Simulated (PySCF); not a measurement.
## Computed vibrations of [Gd(CN)2]+

[Gd(CN)2]+ (singlet in the valence; each metal's 4f electrons, 7 of them, lie in its core potential, out of spins and levels). PySCF 2.14.0, RKS PBE, Gd lcecp-1-SVP with ECP53, C def2-SVP, N def2-SVP; non-relativistic Hamiltonian with scalar-relativistic core potentials where named; density fitting; no spin-orbit coupling. Central differences of gradients.

```xyz
5

Gd    0.0000    0.0000    0.0000
C     0.0000    0.0000    2.3521
N     0.0000    0.0000    3.5379
C     0.0000    0.0000   -2.3521
N     0.0000    0.0000   -3.5379
```

Run from Python with OMP_NUM_THREADS=2. Where DIIS fails, smearing, a level shift and second-order steps follow.
It took 24 s on 2 threads of Arm Neoverse V1 (shared host).

Task: What are the harmonic wavenumbers and infrared intensities?

Result: Modes are labelled in D∞h; negative numbers are unstable modes, those under 60 cm⁻¹ near the noise; a finer grid moves soft modes by up to 10 cm⁻¹.
```
cm⁻¹  km/mol  symmetry
-244       –        πu
-244       –        πu
  26     9.8        πu
  26     9.8        πu
  71     0.0        πg
  71     0.0        πg
 373   191.2       σu+
 373     0.0       σg+
2128   689.6       σu+
2138     0.0       σg+
```

Task: Is this a minimum?

Result: No: 2 unstable; the lowest moves the atoms so:
```
Gd   0.00 -0.09  0.00
C   -0.01  0.70  0.00
N    0.00 -0.10  0.00
C   -0.01  0.70  0.00
N    0.00 -0.10  0.00
```

An lcecp potential fixes the number of 4f electrons, so in runs with it no electron can move into or out of that shell.
